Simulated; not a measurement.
Reaction (redistribution): `[SiH3]C1=NC1` + `NB(O)F` → `O[SiH2]C1=NC1` + `NBF`

Program: an electronic-structure code. Geometries: PBE0-D4/def2-TZVP. ΔE: electronic, gas phase. CCSD(T)/CBS is the MP2 limit (def2-TZVPP, def2-QZVPP) plus CCSD(T) − MP2 in def2-TZVPP, frozen cores. This one scheme is used for every species. Functionals use def2-TZVPP. B3LYP here is the variant with VWN-RPA as its local correlation; programs differ in this. Each species was taken in one conformer, which may not be the lowest.

`[SiH3]C1=NC1`:

Z-matrix (Å, degrees):
```
Si
C 1 1.859
H 1 1.483 2 107.7
H 1 1.483 2 107.7 3 118.2
H 1 1.482 2 109.7 3 -120.9
N 2 1.256 1 141.4 3 121.1
C 2 1.461 1 151.9 3 -59.0
H 7 1.086 2 120.2 1 79.0
H 7 1.086 2 120.2 1 -78.9
```

`NB(O)F`:

Cartesian coordinates in Å:
```
N -0.236 0.256 0.868
B 0.446 0.079 -0.349
O -0.011 -0.626 -1.422
F 1.650 0.643 -0.488
H 0.168 0.792 1.615
H -1.141 -0.122 1.076
H -0.875 -1.021 -1.301
```

`O[SiH2]C1=NC1`:

Cartesian coordinates in Å:
```
O 2.222 0.973 -0.239
Si 0.794 0.554 -0.920
C -0.311 -0.285 0.317
N -0.362 -0.550 1.546
C -1.543 -0.963 0.718
H 2.213 1.362 0.637
H 1.088 -0.386 -2.023
H 0.021 1.719 -1.423
H -1.662 -2.026 0.532
H -2.460 -0.397 0.856
```

`NBF`:

Z-matrix (Å, degrees):
```
N
B 1 1.389
H 1 1.006 2 122.9
H 1 1.004 2 122.4 3 -180.0
F 2 1.337 1 119.2 3 0.0
H 2 1.196 1 121.8 3 -180.0
```

| level | ΔE (kJ/mol) | difference from CCSD(T)/CBS |
| --- | --- | --- |
| r2SCAN-D4 | 19.0 | 3.8 |
| ωB97X-V | 16.6 | 1.4 |
| ωB97M-V | 16.6 | 1.4 |
| B2PLYP | 14.9 | -0.3 |
| PBE | 20.2 | 5.0 |
| r2SCAN | 19.2 | 4.0 |
| PBE0 | 21.7 | 6.5 |
| B3LYP | 16.7 | 1.5 |
| MP2/def2-TZVPP | 13.4 | -1.8 |
| SCS-MP2/def2-TZVPP | 12.9 | -2.3 |
| CCSD/def2-TZVPP | 18.0 | 2.8 |
| CCSD(T)/def2-TZVPP | 17.5 | 2.3 |
| HF/def2-QZVPP | 18.0 | 2.8 |
| HF/CBS(def2) | 17.9 | 2.7 |
| MP2/CBS(def2) | 11.1 | -4.1 |
| CCSD/CBS(def2) | 15.7 | 0.5 |
| CCSD(T)/CBS | 15.2 | 0 |

Largest T1 diagnostic among the species: 0.012.

CCSD(T)/CBS has its own doubt, a few kJ/mol and more with outer-core shells, so smaller differences from it don't rank the levels.

Wall times of runs on species here (6 to 10 atoms): PBE0-D4/def2-TZVPP single point (4 runs), 0.45 to 2.3 s each on 2 to 4 threads; B97M-V/def2-TZVPP single point (3 runs), 1.1 to 4.2 s each on 2 threads; wB97M-V/def2-TZVPP single point (4 runs), 1.6 to 9.5 s each on 2 to 4 threads; PBE0-D4/def2-TZVP relaxation (4 runs), 3 to 34 s each on 2 to 4 threads; CCSD(T)/def2-TZVPP single point (4 runs), 3.1 s to 1.7 min each on 2 to 4 threads; CCSD(T)/def2-QZVPP single point, 2.8 min on 2 threads. They ran on Arm Neoverse V1 or Intel Xeon 6975P-C (where recorded). Some hosts were shared with other jobs. The program was a development build.
